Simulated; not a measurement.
A structure relaxed at PBE-D4/def2-SVP, charge 0, singlet:

```xyz
21

Mo    0.0082   -0.8059   -0.4853
C     0.0010    1.3884    0.4361
C     0.0714    2.6414   -0.2422
C     0.1389    3.7348   -0.7905
C    -1.2586    0.7639    0.7144
C    -1.3217   -0.4694    1.4425
C    -0.1260   -1.1176    1.8423
C     1.1486   -0.5161    1.5637
C     1.2135    0.7018    0.8454
H     0.1991    4.6896   -1.2946
H    -2.1814    1.2549    0.3782
H    -2.2972   -0.9287    1.6507
H    -0.1725   -2.0810    2.3680
H     2.0741   -1.0205    1.8721
H     2.1841    1.1547    0.6041
C    -1.4887   -1.1568   -1.7229
O    -2.3938   -1.3459   -2.4366
C     0.5396   -2.6836   -0.7627
O     0.8581   -3.8001   -0.8947
C     1.0808   -0.3525   -2.0801
O     1.7225   -0.0511   -3.0076
```

(1) Give its formula, name or SMILES.

(2) Summarise the bond lengths by kind (pairs closer than 1.2 times the sum of covalent radii, bridged metal pairs left out).

## Answers

(1) Mo(C6H5CCH)(CO)3 (C11H6MoO3).

(2) 9 × C–Mo 1.97 to 2.38 Å; 8 × C–C 1.23 to 1.45 Å; 3 × C–O 1.17 Å; 6 × C–H 1.08 to 1.10 Å. The metal has 9 neighbours: C 2.38 Å, C 2.35 Å, C 2.37 Å, C 2.35 Å, C 2.36 Å, C 2.34 Å, C 1.97 Å, C 1.97 Å, C 1.97 Å.

In the def2 sets Mo takes a core potential; there is no spin–orbit coupling.

The PBE-D4/def2-SVP relaxation behind this (21 atoms in its input) needed 11 s (wall time) on one NVIDIA H100 GPU, with 2 threads of AMD EPYC 7R13. Command: `dft run in.yaml --threads 2 --pin off --events-out ev --progress --plain --max-ram 20480MiB --backend cuda --devices 0, --max-vram 18GiB`. The host and GPU were shared with other jobs. The program was a development build.
